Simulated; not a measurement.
Nudged elastic band run: CH₆B₂ClFSi

Input:

```yaml
crystal:
  periodic: [false, false, false]
  atoms:
    - { symbol: C, position_ang: [0.900463, -1.795404, -0.073465] }
    - { symbol: B, position_ang: [0.025265, -0.752952, -0.874918] }
    - { symbol: Cl, position_ang: [-1.376366, -1.400979, -1.81596] }
    - { symbol: B, position_ang: [0.138313, 0.912544, -0.75809] }
    - { symbol: F, position_ang: [0.770786, 1.691531, -1.629308] }
    - { symbol: Si, position_ang: [-0.760437, 1.713935, 0.846161] }
    - { symbol: H, position_ang: [0.497251, -1.872509, 0.959565] }
    - { symbol: H, position_ang: [0.87584, -2.812487, -0.505102] }
    - { symbol: H, position_ang: [1.953573, -1.472198, 0.026236] }
    - { symbol: H, position_ang: [0.164866, 1.708137, 1.973643] }
    - { symbol: H, position_ang: [-1.922617, 0.934245, 1.246451] }
    - { symbol: H, position_ang: [-1.189837, 3.091137, 0.638688] }
basis:
  gaussian: { orbitals: STO-3G }
hamiltonian:
  xc: pbe
  dispersion: d4
neb:
  order_check: false
  images: 5
  f_tol: 0.05
  max_iterations: 60
  optimiser: fire
  climbing: true
  final_atoms:
    - { symbol: C, position_ang: [1.10506884, -1.67984291, -0.0798962] }
    - { symbol: B, position_ang: [-0.02561, -0.83605417, -0.79060373] }
    - { symbol: Cl, position_ang: [-1.46814987, -1.7461194, -1.39409891] }
    - { symbol: B, position_ang: [-0.11904237, 0.8334002, -0.84363642] }
    - { symbol: F, position_ang: [0.24159305, 1.57887152, -1.88314632] }
    - { symbol: Si, position_ang: [-0.82238311, 1.70380689, 0.82161349] }
    - { symbol: H, position_ang: [0.80740682, -1.85665918, 0.9762081] }
    - { symbol: H, position_ang: [1.24432373, -2.67702748, -0.53747253] }
    - { symbol: H, position_ang: [2.07868733, -1.15756943, -0.0554637] }
    - { symbol: H, position_ang: [-1.70715059, 0.81221596, 1.55686277] }
    - { symbol: H, position_ang: [-1.54650243, 2.94007875, 0.55577578] }
    - { symbol: H, position_ang: [0.28885861, 2.02989924, 1.70775867] }
  initial_path:
    images:
      - { positions_ang: [[0.900463, -1.795404, -0.073465], [0.025265, -0.752952, -0.874918], [-1.376366, -1.400979, -1.81596], [0.138313, 0.912544, -0.75809], [0.770786, 1.691531, -1.629308], [-0.760437, 1.713935, 0.846161], [0.497251, -1.872509, 0.959565], [0.87584, -2.812487, -0.505102], [1.953573, -1.472198, 0.026236], [0.164866, 1.708137, 1.973643], [-1.922617, 0.934245, 1.246451], [-1.189837, 3.091137, 0.638688]] }
      - { positions_ang: [[0.87509489, -1.73656374, 0.00157104], [0.04160404, -0.76534897, -0.93193745], [-0.93627773, -1.45367554, -2.12006614], [-0.07109307, 0.85894301, -0.78069475], [0.12028348, 1.59990274, -1.73035536], [-0.66978314, 1.67880666, 0.87342563], [0.35224066, -1.82575409, 0.96083903], [0.97102431, -2.723767, -0.41274663], [1.84910865, -1.30810086, 0.20761444], [0.16276058, 1.3641329, 1.943748], [-1.91062978, 1.24284969, 1.29785205], [-0.7072329, 3.01357521, 0.72465113]] }
      - { positions_ang: [[0.84972678, -1.67772349, 0.07660709], [0.05794309, -0.77774594, -0.9889569], [-0.49618945, -1.50637208, -2.42417227], [-0.28049915, 0.80534201, -0.80329951], [-0.53021903, 1.50827447, -1.83140272], [-0.57912928, 1.64367832, 0.90069026], [0.20723031, -1.77899918, 0.96211306], [1.06620861, -2.63504701, -0.32039126], [1.74464431, -1.14400371, 0.38899288], [0.16065516, 1.02012881, 1.913853], [-1.89864256, 1.55145439, 1.34925309], [-0.2246288, 2.93601341, 0.81061427]] }
      - { positions_ang: [[0.82435868, -1.61888323, 0.15164313], [0.07428213, -0.79014291, -1.04597635], [-0.05610118, -1.55906861, -2.72827841], [-0.48990522, 0.75174102, -0.82590426], [-1.18072155, 1.41664621, -1.93245007], [-0.48847542, 1.60854998, 0.92795489], [0.06221997, -1.73224427, 0.96338709], [1.16139292, -2.54632701, -0.22803589], [1.64017996, -0.97990657, 0.57037132], [0.15854974, 0.67612471, 1.883958], [-1.88665534, 1.86005908, 1.40065414], [0.2579753, 2.85845162, 0.8965774]] }
      - { positions_ang: [[0.91792873, -1.63920313, 0.07446335], [0.04098475, -0.80544666, -0.96085214], [-0.52678407, -1.62141888, -2.28355191], [-0.36628427, 0.77896075, -0.83181498], [-0.70661668, 1.47072131, -1.91601549], [-0.59977798, 1.64030228, 0.89250776], [0.31061558, -1.77371591, 0.96766076], [1.18903652, -2.58989383, -0.33118143], [1.78634908, -1.03912752, 0.36175965], [-0.46335037, 0.72148846, 1.77492626], [-1.77327104, 2.22006563, 1.11902802], [0.26826974, 2.58226749, 1.16697116]] }
      - { positions_ang: [[1.01149879, -1.65952302, -0.00271642], [0.00768738, -0.82075042, -0.87572793], [-0.99746697, -1.68376914, -1.83882541], [-0.24266332, 0.80618047, -0.8377257], [-0.23251181, 1.52479642, -1.89958091], [-0.71108055, 1.67205459, 0.85706062], [0.5590112, -1.81518754, 0.97193443], [1.21668012, -2.63346066, -0.43432698], [1.93251821, -1.09834848, 0.15314798], [-1.08525048, 0.76685221, 1.66589451], [-1.65988674, 2.58007219, 0.8374019], [0.27856417, 2.30608336, 1.43736492]] }
      - { positions_ang: [[1.10506884, -1.67984291, -0.0798962], [-0.02561, -0.83605417, -0.79060373], [-1.46814987, -1.7461194, -1.39409891], [-0.11904237, 0.8334002, -0.84363642], [0.24159305, 1.57887152, -1.88314632], [-0.82238311, 1.70380689, 0.82161349], [0.80740682, -1.85665918, 0.9762081], [1.24432373, -2.67702748, -0.53747253], [2.07868733, -1.15756943, -0.0554637], [-1.70715059, 0.81221596, 1.55686277], [-1.54650243, 2.94007875, 0.55577578], [0.28885861, 2.02989924, 1.70775867]] }
```

Command:

```bash
$ dft run input.yaml --threads 1 --pin off --max-ram 2048MiB --backend cpu --events-out ev --progress --plain --runs-dir out
```

Output, in part (warnings, iteration lines, the closing report on the highest movable image, with atoms numbered from 0):

```
NEB end point (image 0): max|allowed force component| = 1.325e-2 eV/Å (the criterion of neb.relax_end_points is 1.000e-2)
NEB end point (image 6): max|allowed force component| = 1.314e-2 eV/Å (the criterion of neb.relax_end_points is 1.000e-2)
NEB iter   1: max|band force component| = 6.545e0 eV/Å  barrier→ = 1.9182 eV  barrier← = 1.9172 eV  Δτ_max = 0.1186 Å  (158 SCF iters)
NEB iter   2: max|band force component| = 4.449e0 eV/Å  barrier→ = 0.6466 eV  barrier← = 0.6456 eV  Δτ_max = 0.0207 Å  (130 SCF iters)
NEB iter   3: max|band force component| = 3.520e0 eV/Å  barrier→ = 0.5579 eV  barrier← = 0.5569 eV  Δτ_max = 0.0367 Å  (121 SCF iters)
NEB iter   4: max|band force component| = 1.468e0 eV/Å  barrier→ = 0.4665 eV  barrier← = 0.4655 eV  Δτ_max = 0.0415 Å  (127 SCF iters)
NEB iter   5: max|band force component| = 2.409e0 eV/Å  barrier→ = 0.3658 eV  barrier← = 0.3648 eV  Δτ_max = 0.0108 Å  (127 SCF iters)
NEB iter   6: max|band force component| = 1.501e0 eV/Å  barrier→ = 0.3447 eV  barrier← = 0.3437 eV  Δτ_max = 0.0172 Å  (118 SCF iters)
NEB iter   7: max|band force component| = 7.519e-1 eV/Å  barrier→ = 0.3079 eV  barrier← = 0.3069 eV  Δτ_max = 0.0169 Å  (121 SCF iters)
NEB iter   8: max|band force component| = 1.342e0 eV/Å  barrier→ = 0.2638 eV  barrier← = 0.2628 eV  Δτ_max = 0.0064 Å  (125 SCF iters)
NEB iter   9: max|band force component| = 9.725e-1 eV/Å  barrier→ = 0.2542 eV  barrier← = 0.2532 eV  Δτ_max = 0.0109 Å  (108 SCF iters)
NEB iter  10: max|band force component| = 5.146e-1 eV/Å  barrier→ = 0.2381 eV  barrier← = 0.2371 eV  Δτ_max = 0.0116 Å  (112 SCF iters)
NEB iter  11: max|band force component| = 7.928e-1 eV/Å  barrier→ = 0.2250 eV  barrier← = 0.2240 eV  Δτ_max = 0.0087 Å  (120 SCF iters)
NEB iter  12: max|band force component| = 9.921e-1 eV/Å  barrier→ = 0.2176 eV  barrier← = 0.2166 eV  Δτ_max = 0.0097 Å  (121 SCF iters)
NEB iter  13: max|band force component| = 6.918e-1 eV/Å  barrier→ = 0.2135 eV  barrier← = 0.2125 eV  Δτ_max = 0.0132 Å  (121 SCF iters)
NEB iter  14: max|band force component| = 2.991e-1 eV/Å  barrier→ = 0.2100 eV  barrier← = 0.2090 eV  CI = image 3  Δτ_max = 0.0141 Å  (125 SCF iters)
NEB iter  15: max|band force component| = 5.671e-1 eV/Å  barrier→ = 0.2072 eV  barrier← = 0.2062 eV  CI = image 3  Δτ_max = 0.0033 Å  (125 SCF iters)
NEB iter  16: max|band force component| = 3.421e-1 eV/Å  barrier→ = 0.2066 eV  barrier← = 0.2056 eV  CI = image 3  Δτ_max = 0.0053 Å  (97 SCF iters)
NEB iter  17: max|band force component| = 2.828e-1 eV/Å  barrier→ = 0.2057 eV  barrier← = 0.2047 eV  CI = image 3  Δτ_max = 0.0046 Å  (104 SCF iters)
NEB iter  18: max|band force component| = 3.524e-1 eV/Å  barrier→ = 0.2046 eV  barrier← = 0.2036 eV  CI = image 3  Δτ_max = 0.0021 Å  (97 SCF iters)
NEB iter  19: max|band force component| = 2.660e-1 eV/Å  barrier→ = 0.2042 eV  barrier← = 0.2032 eV  CI = image 3  Δτ_max = 0.0032 Å  (94 SCF iters)
NEB iter  20: max|band force component| = 2.554e-1 eV/Å  barrier→ = 0.2036 eV  barrier← = 0.2026 eV  CI = image 3  Δτ_max = 0.0036 Å  (96 SCF iters)
NEB iter  21: max|band force component| = 2.925e-1 eV/Å  barrier→ = 0.2027 eV  barrier← = 0.2017 eV  CI = image 3  Δτ_max = 0.0047 Å  (97 SCF iters)
NEB iter  22: max|band force component| = 3.264e-1 eV/Å  barrier→ = 0.2016 eV  barrier← = 0.2006 eV  CI = image 3  Δτ_max = 0.0056 Å  (96 SCF iters)
NEB iter  23: max|band force component| = 2.097e-1 eV/Å  barrier→ = 0.2003 eV  barrier← = 0.1994 eV  CI = image 3  Δτ_max = 0.0065 Å  (100 SCF iters)
NEB iter  24: max|band force component| = 1.918e-1 eV/Å  barrier→ = 0.1990 eV  barrier← = 0.1980 eV  CI = image 3  Δτ_max = 0.0082 Å  (99 SCF iters)
NEB iter  25: max|band force component| = 2.459e-1 eV/Å  barrier→ = 0.1975 eV  barrier← = 0.1965 eV  CI = image 3  Δτ_max = 0.0099 Å  (101 SCF iters)
NEB iter  26: max|band force component| = 1.688e-1 eV/Å  barrier→ = 0.1958 eV  barrier← = 0.1948 eV  CI = image 3  Δτ_max = 0.0118 Å  (102 SCF iters)
NEB iter  27: max|band force component| = 1.560e-1 eV/Å  barrier→ = 0.1940 eV  barrier← = 0.1930 eV  CI = image 3  Δτ_max = 0.0137 Å  (106 SCF iters)
NEB iter  28: max|band force component| = 1.952e-1 eV/Å  barrier→ = 0.1923 eV  barrier← = 0.1913 eV  CI = image 3  Δτ_max = 0.0151 Å  (106 SCF iters)
NEB iter  29: max|band force component| = 1.207e-1 eV/Å  barrier→ = 0.1907 eV  barrier← = 0.1897 eV  CI = image 3  Δτ_max = 0.0161 Å  (119 SCF iters)
NEB iter  30: max|band force component| = 1.299e-1 eV/Å  barrier→ = 0.1895 eV  barrier← = 0.1885 eV  CI = image 3  Δτ_max = 0.0164 Å  (114 SCF iters)
NEB iter  31: max|band force component| = 2.175e-1 eV/Å  barrier→ = 0.1887 eV  barrier← = 0.1877 eV  CI = image 3  Δτ_max = 0.0012 Å  (124 SCF iters)
NEB iter  32: max|band force component| = 1.385e-1 eV/Å  barrier→ = 0.1886 eV  barrier← = 0.1876 eV  CI = image 3  Δτ_max = 0.0020 Å  (91 SCF iters)
NEB iter  33: max|band force component| = 5.113e-2 eV/Å  barrier→ = 0.1885 eV  barrier← = 0.1875 eV  CI = image 3  Δτ_max = 0.0019 Å  (93 SCF iters)
NEB iter  34: max|band force component| = 1.599e-1 eV/Å  barrier→ = 0.1884 eV  barrier← = 0.1874 eV  CI = image 3  Δτ_max = 0.0002 Å  (92 SCF iters)
NEB iter  35: max|band force component| = 1.438e-1 eV/Å  barrier→ = 0.1884 eV  barrier← = 0.1874 eV  CI = image 3  Δτ_max = 0.0004 Å  (75 SCF iters)
NEB iter  36: max|band force component| = 1.136e-1 eV/Å  barrier→ = 0.1884 eV  barrier← = 0.1874 eV  CI = image 3  Δτ_max = 0.0005 Å  (78 SCF iters)
NEB iter  37: max|band force component| = 7.280e-2 eV/Å  barrier→ = 0.1884 eV  barrier← = 0.1874 eV  CI = image 3  Δτ_max = 0.0006 Å  (81 SCF iters)
NEB iter  38: max|band force component| = 4.761e-2 eV/Å  barrier→ = 0.1883 eV  barrier← = 0.1873 eV  CI = image 3  Δτ_max = 0.0000 Å  (203 SCF iters)
Total energy: -25293.91848845 eV, -929.5343596167 hartree
Atom 0 at     0.802112    -1.612337     0.078893 Å, force     0.005403    -0.009033     0.005837 eV/Å
Atom 1 at     0.099125    -0.811729    -1.077923 Å, force    -0.003513    -0.004849     0.014079 eV/Å
Atom 2 at    -0.025988    -1.599265    -2.696108 Å, force    -0.011869     0.027064    -0.003433 eV/Å
Atom 3 at    -0.567027     0.753650    -0.854962 Å, force     0.008794    -0.000666     0.012106 eV/Å
Atom 4 at    -1.125122     1.373732    -1.891286 Å, force     0.014012     0.003943     0.015410 eV/Å
Atom 5 at    -0.515719     1.626513     0.942804 Å, force    -0.005458     0.000872     0.008849 eV/Å
Atom 6 at     0.077854    -1.751202     0.909245 Å, force     0.013454    -0.025357     0.008551 eV/Å
Atom 7 at     1.207579    -2.599939    -0.199596 Å, force    -0.001131    -0.010325    -0.031383 eV/Å
Atom 8 at     1.620730    -1.000933     0.511794 Å, force     0.012328    -0.015618     0.000554 eV/Å
Atom 9 at     0.109621     0.749618     1.919725 Å, force    -0.006071     0.021696     0.033899 eV/Å
Atom 10 at    -1.847428     1.943670     1.444654 Å, force    -0.016436     0.009260    -0.020191 eV/Å
Atom 11 at     0.241363     2.873222     0.946661 Å, force    -0.009513     0.003013    -0.044277 eV/Å
Dipole moment:    -0.003349     0.145397     0.194129 e Å
```

The run converged. The order of the stationary point at the top wasn't checked. Another band between the same ends, with other settings, climbed to 0.00 eV only, so this may not be the lowest route. Limits of this set-up: minimal basis.

Final band (atoms are numbered from 1 in the order of the input):

| image | path coordinate (Å) | energy (eV) | dihedral F5–B4–Si6–H11 (°) |
| --- | --- | --- | --- |
| 0 | 0.00 | 0.000 | 149 |
| 1 | 1.21 | 0.049 | 120 |
| 2 | 2.42 | 0.136 | 90 |
| 3 | 3.62 | 0.188 | 59 |
| 4 | 4.88 | 0.131 | 53 |
| 5 | 6.14 | 0.046 | 42 |
| 6 | 7.40 | 0.001 | 31 |

Run time: 7.5 min on 1 CPU thread of a shared host.
